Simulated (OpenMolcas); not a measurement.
## V4+: effect of the metal basis

V4+ with 4 ligands (cyanide (C-bound)) in tetrahedral coordination (Td) at 1.83 Å.

```json
{
  "Program": "OpenMolcas",
  "Method": "CASSCF",
  "Spin-orbit coupling": "RASSI with atomic mean-field integrals over the reference wave functions"
}
```

Fixed: ligand basis ANO-RCC-VDZP, active space 1 electron in 5 orbitals (3d), DKH2 Hamiltonian.

States (labels of Td). Energies in cm-1 above the lowest state or level, χT in cm3 K/mol; 10Dq is the gap between the two states; 10Dq is negative for this site.

| Run | Metal basis | Ground state | First state of that spin | 10Dq | First gap with spin-orbit (degeneracies) | χT at 300 K | Cost |
| --- | --- | --- | --- | --- | --- | --- | --- |
| A | ANO-RCC-VDZP | 2E | 2T2 16249 | -16249 | 16240 (4, 4) | 0.375 | roughly 20 core-seconds |
| B | ANO-RCC-VTZP | 2E | 2T2 16014 | -16014 | 16002 (4, 4) | 0.375 | roughly 50 core-seconds |

Against A, |10Dq| changes by -1.4 % in B.

Costs are those of the RASSCF and RASSI steps.

An orbital doublet at a regular site is open to a Jahn-Teller distortion, which this geometry leaves out. The least metal-like active orbital is 66 % on the metal (Löwdin) and no ligand orbital is active, so the numbers are rough. Ligand-to-metal charge-transfer states are missing. No π* orbital is active, which lowers the field, and the bond length is a model value, so 10Dq can be off either way by tens of per cent, and charge-transfer states below the high d-d states are missing. No measured value stands beside these numbers; the geometry is a model, was not optimised and need not be the one that this ion takes.

Hardware used for the timed runs behind this: one thread of Arm Neoverse V1 or Arm Neoverse V2. The hosts were shared with other jobs.
